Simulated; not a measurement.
Results of a calculation; reference values are marked as such.
Task: Th V, 86 electrons, occupied as [Rn] 5f(up 0, down 0) (the NIST ground configuration). Code: a radial shooting solver on a logarithmic mesh with Libxc functionals. Model: scalar-relativistic Kohn-Sham, PBE, spin-polarised, spherical densities, finite nucleus; Fermi nuclear charge, rms radius 5.7848 fm. Some entries of the table are withheld. Estimate them.

| orbital | occ. | eigenvalue (eV) | <r> (bohr) |
|---|---|---|---|
| 1s | 2 | -109943.7 | 0.01410 |
| 2s | 2 | -20417.43 | 0.05924 |
| 2p | 6 | -17104.51 | 0.05487 |
| 3s | 2 | -5142.828 | 0.1528 |
| 3p | 6 | -4217.217 | 0.1565 |
| 3d | 10 | (1) | 0.1422 |
| 4s | 2 | -1318.071 | 0.3318 |
| 4p | 6 | -1015.232 | 0.3564 |
| 4d | 10 | -700.2111 | 0.3706 |
| 4f | 14 | (2) | 0.3702 |
| 5s | 2 | (3) | 0.6974 |
| 5p | 6 | -223.8617 | 0.7844 |
| 5d | 10 | -124.0874 | 0.9273 |
| 6s | 2 | -78.3430 | 1.517 |
| 6p | 6 | -55.0541 | 1.809 |
| 5f | 0 | (4) | 1.455 |

Result: 
(1) 3d eigenvalue (eV): -3383.891
(2) 4f eigenvalue (eV): -362.9513
(3) 5s eigenvalue (eV): -316.2069
(4) 5f eigenvalue (eV): -36.0516

Timing: the calculation behind this took 0.31 s of wall time on one thread (processor not recorded).
